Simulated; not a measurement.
Values are calculated unless marked as measured or tabulated.
The zinc ion Zn+, 29 electrons, occupied as [Ar] 3d10 4s0.5 5s0.5 (fractional occupations, a model configuration). Code: a radial shooting solver on a logarithmic mesh with Libxc functionals. Model: Dirac Kohn-Sham, LDA (Slater exchange, VWN5 correlation), spin-unpolarised, spherical densities, point nucleus.

Unscreened Slater integrals over Kohn-Sham orbitals (hartree). Large and small components are both included.

F0(5s1/2,5s1/2): 0.14698
F0(5s1/2,4s1/2): 0.18601
G0(5s1/2,4s1/2): 0.011479
F0(5s1/2,3d5/2): 0.20011
G2(5s1/2,3d5/2): 0.0070508
F0(5s1/2,3d3/2): 0.20018
G2(5s1/2,3d3/2): 0.0069785
F0(4s1/2,4s1/2): 0.39045
F0(4s1/2,3d5/2): 0.49438
G2(4s1/2,3d5/2): 0.059058
F0(4s1/2,3d3/2): 0.49484
G2(4s1/2,3d3/2): 0.058119
F0(3d5/2,3d5/2): 1.0515
F2(3d5/2,3d5/2): 0.47550
F4(3d5/2,3d5/2): 0.29376
F0(3d5/2,3d3/2): 1.0556
F2(3d5/2,3d3/2): 0.47745
G2(3d5/2,3d3/2): 0.47690
G4(3d5/2,3d3/2): 0.29467
F0(3d3/2,3d3/2): 1.0597
F2(3d3/2,3d3/2): 0.47944

The calculation behind this took 0.12 s (wall time) on one thread (processor not recorded).
